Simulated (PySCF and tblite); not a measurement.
Results of a calculation; reference values are marked as such.
2 regioisomers of C9H10O2S:

```csv
isomer,SMILES
A,[CH3:1][O:2][C:3](=[O:4])[C:5]1=[CH:6]/[C:7](=[CH:8]/[S:9][CH3:10])[CH:11]=[CH:12]1
B,[CH3:1][O:2][C:3](=[O:4])[C:5]1=[CH:6][CH:7]=[CH:8]/[C:9]1=[CH:10]\[S:11][CH3:12]
```

Each isomer is a Boltzmann average at 298.15 K over at most 6 conformers: GFN2-xTB geometries, energies CAM-B3LYP/6-31G* (D3(BJ) added where defined), GFN2-xTB thermal terms. Programs: PySCF with density fitting and tblite.

(1) Rank the isomers by free energy at 298.15 K.

The minima are those of GFN2-xTB; planar forms about aryl–S or allylic bonds may be saddles in DFT.

Answers

(1) 
| isomer | ΔG (kcal/mol) | ΔE, lowest conformer | conformers | largest weight % | rms dipole (D) |
| --- | --- | --- | --- | --- | --- |
| B | 0.0 | 0.0 | 2 | 97 | 1.43 |
| A | 2.6 | 3.2 | 2 | 55 | 4.66 |

Time and hardware: the run behind this (22 atoms in its input) took 6.6 min on one thread of Intel Xeon Platinum 8488C, with a peak memory of 1.4 GiB. The host was shared, so the time is rough.
